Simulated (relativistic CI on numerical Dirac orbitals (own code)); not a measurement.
## One change at a time: Bk⁵⁹⁺

Base calculation: Dirac-Coulomb-Breit CI, KLI orbitals optimised for each configuration, QED by a radiative potential, unscaled Slater integrals.

Configuration list (outside the closed core [Ar] 3d10): 4s2 4p6 4d2, 4s2 4p6 4d 4f, 4s2 4p5 4d3, 4s2 4p5 4d2 4f, 4s 4p6 4d3, 4s 4p6 4d2 4f, 4s2 4p6 4f 5s, 4s2 4p6 4d 5s, 4s2 4p6 4d 5p, 4s2 4p6 4f2, 4s2 4p5 4f3, 4s 4p6 4f3, 4s2 4p6 4f 5p, 4s2 4p5 4f2 5p, 4s 4p6 4f2 5p. Double excitations out of closed p, d and f shells are left out; levels of such configurations are missing from the list, as are those of other unlisted configurations, and high levels can miss mixing partners.

Variants: (1) P86 correlation estimate; (2) QED terms removed; (3) non-relativistic limit. Shifts of the energy above 4s2 4p6 4d2 3F_2, in eV, for the lowest level and the first level of each name with at least 55 % of one term (blank where a level changes its place among those of its configuration and J or its character, or is not in the variant):

```
              Level     Base    Δ(1)    Δ(2)      Δ(3)
   4s2 4p6 4d2 3F_2    0.000   0.000   0.000     0.000
   4s2 4p6 4d2 3P_0   13.767  -0.001  -0.001    -6.108
   4s2 4p6 4d2 3F_3   76.352  +0.001  -0.166   -76.352
   4s2 4p6 4d2 3P_1   84.574   0.000  -0.165   -76.915
   4s2 4p6 4d2 1G_4   84.717  +0.001  -0.166          
   4s2 4p6 4d2 3F_4  157.462  +0.001  -0.331          
   4s2 4p6 4d2 1S_0  176.778  -0.004  -0.332  -147.259
4s2 4p6 4d 4f 3H°_4  368.057  +2.091  +0.030          
  4s2 4p5 4d3 3P°_1  405.962  +0.244  +0.572          
  4s2 4p5 4d3 3I°_7  406.714  +0.236  +0.577  -171.358
```

At this charge energies of transitions that change n are usually good to better than 1 %, and those within a shell (Δn = 0) to a few per cent.

Ionisation energy from the two ground configurations alone: base 3796.33 eV; P86 correlation estimate 3798.4 eV. The NIST ASD value (theoretical) is 3797 eV.

LS names give the leading component of a level, which can be under half, so a name can repeat, a term be missing and a line seem to break the LS rules.

Time and hardware: 4 timed runs behind this took 1.2 to 2.1 s of wall time each, on one thread of Arm Neoverse N1. The hosts were shared, so the times are rough.
